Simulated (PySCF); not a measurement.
A computed series [MF2]+

Computed with PySCF 2.14.0, PBE0, def2-SVP on the ligands, density fitting, scalar-relativistic core potentials, no spin-orbit coupling, vacuum. Each member is relaxed from one template within its symmetry. Distances are means of the shortest metal–ligand contacts, charges and spins Mulliken's; removal energies are rigid, with the ligand's formal charge and no counterpoise, so too large; for an anion taken off a cation in vacuum most of it is the attraction of opposite charges, and multiply charged cations can part far more cheaply with an electron moved from ligand to metal. lcecp potentials hold a fixed number of 4f electrons in the core, out of states, spins and gaps.

| metal | basis on the metal | point group | M–F (Å) | charge on M (e) | removal of one F (eV) | strongest infrared band, degenerate modes summed (cm⁻¹) | unstable modes (below −25 cm⁻¹) |
| --- | --- | --- | --- | --- | --- | --- | --- |
| La | def2-SVP with ECP46 | C2v | 2.061 | 1.66 | 16.86 | 651 | 0 |
| Nd | lcecp-1-SVP with ECP49 | C2v | 1.980 | 1.65 | 17.34 | 641 | 0 |
| Eu | lcecp-1-SVP with ECP52 | C2v | 1.960 | 1.66 | 17.50 | 650 | 0 |
| Dy | lcecp-1-SVP with ECP55 | C2v | 1.929 | 1.65 | 17.77 | 664 | 0 |
| Lu | def2-SVP with ECP28 | C2v | 1.867 | 1.71 | 18.33 | 698 | 0 |
| Ac | Stuttgart RSC 1997 with ECP60 | C2v | 2.104 | 1.71 | 16.65 | 589 | 0 |

**Question.** A further member has point group C2v, M–F (Å) 1.901, charge on M (e) 1.64, removal of one F (eV) 18.03, strongest infrared band, degenerate modes summed (cm⁻¹) 672, unstable modes (below −25 cm⁻¹) 0. Which metal is it?

**Answer.** Tm, lcecp-1-SVP with ECP58. The answer isn't unique; the calculation gave this one.

From Nd to Tm the M–F distance shrinks by 0.08 Å, the lanthanide contraction, and the energy to remove one F rises by 0.69 eV.

One start shape was tried for each, so a minimum needn't be the lowest isomer.

Timing: 28 timed runs behind this (inputs of 3 atoms) took 0.3 to 40 s of wall time each (median 7.5 s), on 2 threads of various Arm Neoverse and Intel Xeon processors. The hosts were shared with other jobs, which can slow a run.
